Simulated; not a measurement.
All-electron atom: Pu11+ in [Hg] 5f1 6p2. All-electron calculation, scalar-relativistic Kohn-Sham, PBE, spin-polarised, spherical densities, finite nucleus; open shells are filled with parallel spins first (spin-orbit coupling, left out, can overturn this in heavy ions); Fermi nuclear charge, rms radius 5.8948 fm. Program: a radial shooting solver on a logarithmic mesh with Libxc functionals.

Normalised radial functions P(r) = r R(r), r in bohr:

| r | 6p up | 5f down |
|---|---|---|
| 0.001676 | 0.0070 | 0.0000 |
| 0.002236 | 0.0110 | 0.0000 |
| 0.002982 | 0.0171 | 0.0000 |
| 0.003977 | 0.0266 | 0.0000 |
| 0.005263 | 0.0404 | 0.0000 |
| 0.007019 | 0.0609 | 0.0000 |
| 0.009362 | 0.0894 | 0.0001 |
| 0.01249 | 0.1263 | 0.0004 |
| 0.01665 | 0.1681 | 0.0011 |
| 0.02221 | 0.2050 | 0.0030 |
| 0.02939 | 0.2169 | 0.0076 |
| 0.0392 | 0.1762 | 0.0190 |
| 0.05228 | 0.0583 | 0.0449 |
| 0.06973 | -0.1226 | 0.0982 |
| 0.093 | -0.2776 | 0.1943 |
| 0.1231 | -0.2619 | 0.3341 |
| 0.1641 | 0.0018 | 0.4956 |
| 0.2189 | 0.3416 | 0.5869 |
| 0.292 | 0.3693 | 0.4816 |
| 0.3894 | -0.0780 | 0.1080 |
| 0.5152 | -0.5570 | -0.4304 |
| 0.6872 | -0.4506 | -0.9241 |
| 0.9166 | 0.3019 | -1.0998 |
| 1.222 | 0.9650 | -0.8978 |
| 1.63 | 0.9284 | -0.5049 |
| 2.157 | 0.4570 | -0.1868 |
| 2.877 | 0.1073 | -0.0368 |
| 3.838 | 0.0101 | -0.0032 |

6p up: eigenvalue -166.25 eV, 4 radial nodes at r = 0.0578, 0.164, 0.375, 0.828 bohr, <r> = 1.43 bohr, 90 % of the charge inside 1.99 bohr. 5f down (empty): eigenvalue -160.13 eV, 1 radial node at r = 0.414 bohr, <r> = 1.03 bohr, 90 % of the charge inside 1.53 bohr.

Cost: the calculation behind this took 0.3 s on one thread (processor not recorded).
